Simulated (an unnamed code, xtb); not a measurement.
One start, two levels: C2H6OSi2 (intended: SMILES C1=C[SiH2][SiH2]O1), bond C1-H6 stretched by 1.4 A.

```xyz
11

C     -1.4632     0.0412     0.1718
C     -0.6053    -0.7471     0.8280
Si     1.1759    -0.5836     0.4071
Si     0.7254     0.9674    -1.0636
O     -0.9874     0.9415    -0.7891
H     -3.8953    -0.0848     0.6502
H     -0.9462    -1.4514     1.5751
H      1.9542    -0.0708     1.5441
H      1.6991    -1.8102    -0.2119
H      1.2986     2.2659    -0.6805
H      1.0441     0.5318    -2.4312
```
Charge 0, spin multiplicity 1.

With GFN2-xTB in xtb the first stationary point (minimum) lies 475.9 kJ/mol below the start; the intended bonds are there; point group Cs.

**Question.** What does B3LYP (VWN5)/def2-TZVP, restricted as run in the unnamed code give from the same start?

**Answer.** The same connectivity: the first stationary point (minimum) lies 535.1 kJ/mol below the start; the intended bonds are there; point group Cs.
Distances (Å): C1–C2 1.342, C1–O5 1.362, C1–H6 1.086, C2–Si3 1.864, C2–H7 1.083, Si3–Si4 2.348, Si3–H8 1.484, Si3–H9 1.484, Si4–O5 1.700, Si4–H10 1.481, Si4–H11 1.481; angles (°): C2–C1–O5 124.7, C2–C1–H6 123.8, O5–C1–H6 111.5, C1–C2–Si3 116.0, C1–C2–H7 117.7, Si3–C2–H7 126.3, C2–Si3–Si4 87.8, C2–Si3–H8 114.1, C2–Si3–H9 114.1, Si4–Si3–H8 116.0, Si4–Si3–H9 116.0, H8–Si3–H9 107.9, Si3–Si4–O5 93.8, Si3–Si4–H10 118.3 (the first ones only).  Bonds are judged by distance (1.2 times the sum of covalent radii, 1.32 for bridging hydrogen, 1.5 where pieces are held stiffly; atoms across a flat four-ring of two O, N, S or halogen bridges, and doubly bridged s-block atoms, are not joined).
